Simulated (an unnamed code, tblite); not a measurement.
Cost and result up the ladder for FeCpCl(CO)(PF3) (C₆H₅ClF₃FeOP) (18 atoms). Charge 0, multiplicity 1. Geometry: r2SCAN-D4/def2-SVP.

```xyz
18

Fe    0.424    0.095   -0.237
C    -1.338   -0.659    0.614
C    -0.516   -0.049    1.617
C     0.727   -0.763    1.635
C     0.682   -1.779    0.639
C    -0.602   -1.714    0.007
H    -2.353   -0.355    0.352
H    -0.793    0.787    2.259
H     1.577   -0.541    2.281
H     1.495   -2.449    0.363
H    -0.924   -2.314   -0.843
Cl    1.222   -0.543   -2.284
C     1.786    1.169   -0.007
O     2.688    1.859    0.184
P    -0.681    1.437   -1.347
F    -1.712    0.886   -2.421
F     0.024    2.542   -2.233
F    -1.706    2.392   -0.579
```

The unnamed code on 6 threads of AMD EPYC on a shared host; xTB runs through tblite. Times are rough, summed over both states, and most runs start from the orbitals of an earlier one. No level here is sound enough to serve as a yardstick. The other state is a triplet at its own geometry.

The 6-31G sets use Cartesian d functions. The xTB rows come from tblite. B3LYP takes the VWN-RPA correlation. Correlated methods freeze 25 core orbitals; core or outer-core shells of Fe are correlated, in sets that lack core-valence functions.

Second-order perturbation terms are unreliable where d shells bring near-degenerate states, and here MP2/def2-SVP lies more than 0.4 eV from the median of the functionals without such a term.

Correlated methods converge slowly with the basis, most of all in double-zeta sets.

xTB has no spin-polarisation term.

```json
{"level": "GFN2-xTB", "functions": "72"}
{"level": "GFN1-xTB", "functions": "77"}
{"level": "PBE-D4/def2-SVP", "functions": "232", "wall time": "34 s"}
{"level": "B3LYP-D4/6-31G", "functions": "155", "wall time": "54 s"}
{"level": "HF/6-31G", "functions": "155", "wall time": "63 s"}
{"level": "PBE0-D4/def2-SVP", "functions": "232", "wall time": "78 s"}
{"level": "MP2/def2-SVP", "functions": "232", "wall time": "1.8 min"}
```

Q: Estimate what each level gives for the triplet − singlet (eV).

A: 
```csv
level,triplet − singlet (eV),remarks
GFN2-xTB,1.28,–
GFN1-xTB,1.12,–
PBE-D4/def2-SVP,1.12,"restricted singlet, untested (singlet)"
B3LYP-D4/6-31G,0.11,"restricted singlet, untested (singlet)"
HF/6-31G,-1.95,"restricted singlet, untested (singlet)"
PBE0-D4/def2-SVP,0.65,"restricted singlet, untested (singlet)"
MP2/def2-SVP,1.34,"restricted singlet, untested (singlet)"
```
